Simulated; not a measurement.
Q: Isoelectronic series with 32 electrons, each ion in its NIST ground configuration. Method: Dirac Kohn-Sham, PBEsol, spin-unpolarised, spherical densities, point nucleus; open shells fill j = l - 1/2 first; computed with a radial shooting solver on a logarithmic mesh with Libxc functionals. Total energies (hartree) and orbital eigenvalues (hartree):

| ion | configuration | E (hartree) | 4p1/2 | 4s1/2 | 3d5/2 |
|---|---|---|---|---|---|
| W42+ | [Ar] 3d10 4s2 4p2 | -15010.9450 | -78.06321 | -81.60121 | -135.5342 |
| Os44+ | [Ar] 3d10 4s2 4p2 | -15972.7127 | -85.06551 | -88.78763 | -146.8569 |
| Hg48+ | [Ar] 3d10 4s2 4p2 | -18006.8673 | -100.0880 | -104.1923 | -170.8319 |
| Pb50+ | [Ar] 3d10 4s2 4p2 | -19081.3297 | -108.1247 | -112.4278 | -183.4844 |
| Po52+ | [Ar] 3d10 4s2 4p2 | -20195.5894 | -116.5241 | -121.0316 | -196.5802 |
| Rn54+ | [Ar] 3d10 4s2 4p2 | -21350.9369 | -125.2965 | -130.0145 | -210.1193 |
| Ra56+ | [Ar] 3d10 4s2 4p2 | -22548.7880 | -134.4529 | -139.3881 | -224.1019 |
| Th58+ | [Ar] 3d10 4s2 4p2 | -23790.7010 | -144.0059 | -149.1653 | -238.5278 |
| U60+ | [Ar] 3d10 4s2 4p2 | -25078.3971 | -153.9688 | -159.3603 | -253.3970 |
| Pu62+ | [Ar] 3d10 4s2 4p2 | -26413.7853 | -164.3565 | -169.9885 | -268.7095 |
| Cm64+ | [Ar] 3d10 4s2 4p2 | -27798.9921 | -175.1856 | -181.0673 | -284.4650 |
| Cf66+ | [Ar] 3d10 4s2 4p2 | -29236.3978 | -186.4743 | -192.6159 | -300.6633 |
| Fm68+ | [Ar] 3d10 4s2 4p2 | -30728.6814 | -198.2431 | -204.6557 | -317.3042 |
| No70+ | [Ar] 3d10 4s2 4p2 | -32278.8763 | -210.5150 | -217.2109 | -334.3871 |
| Rf72+ | [Ar] 3d10 4s2 4p2 | -33890.4402 | -223.3157 | -230.3086 | -351.9114 |
| Sg74+ | [Ar] 3d10 4s2 4p2 | -35567.3448 | -236.6747 | -243.9798 | -369.8764 |
| Hs76+ | [Ar] 3d10 4s2 4p2 | -37314.1907 | -250.6258 | -258.2602 | -388.2811 |
| Ds78+ | [Ar] 3d10 4s2 4p2 | -39136.3596 | -265.2078 | -273.1910 | -407.1240 |

Estimate the row of Pt46+ ([Ar] 3d10 4s2 4p2).

A: E (hartree) -16971.0222; 4p1/2 -92.40444; 4s1/2 -96.31521; 3d5/2 -158.6228.

Cost: 19 timed runs behind this took 0.14 s of wall time each, on one thread (processor not recorded).
